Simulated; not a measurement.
Species: O4+. Configuration: 1s1.75 2s2 3s0.25 (fractional occupations, a model configuration).

All-electron calculation, scalar-relativistic Kohn-Sham, BP86, spin-polarised, spherical densities, point nucleus; open shells are filled with parallel spins first. Program: a radial shooting solver on a logarithmic mesh with Libxc functionals.

Energy parts (hartree):
| part | energy |
|---|---|
| total | -62.97275 |
| kinetic | 63.00016 |
| electron-nucleus | -135.23471 |
| Hartree | 14.72141 |
| exchange-correlation | -5.45961 |

Orbitals (lengths in bohr, moments of r in powers of bohr; r(90%) holds 90 % of the orbital's charge):
| orbital | occ. | eigenvalue (hartree) | <r^4> | r(90%) | <1/r> | <r> |
|---|---|---|---|---|---|---|
| 1s up | 1 | -23.76702 | 0.006928 | 0.350 | 7.739 | 0.1960 |
| 1s down | 0.75 | -23.54662 | 0.007046 | 0.352 | 7.716 | 0.1967 |
| 2s up | 1 | -3.98202 | 1.585 | 1.39 | 1.614 | 0.9065 |
| 2s down | 1 | -3.96397 | 1.589 | 1.40 | 1.611 | 0.9080 |
| 2p up | 0 | -3.50507 | 1.323 | 1.33 | 1.551 | 0.8215 |
| 2p down | 0 | -3.48364 | 1.333 | 1.34 | 1.543 | 0.8247 |
| 3s up | 0.25 | -1.42276 | 54.65 | 3.36 | 0.6160 | 2.325 |

The highest occupied level is 3s up at -38.715 eV. The configuration is held as typed, so some empty levels lie below it. Summed over all electrons, <r^2> = 3.553 bohr^2, which gives a Langevin (diamagnetic) susceptibility term of -2.81 x 10^-6 cm^3/mol. Spin moment in Bohr magnetons: 0.5. The density falls to 0.001 e/bohr^3 at r = 2.82 bohr.

The run behind this took 0.07 s (wall time) on one thread (processor not recorded).
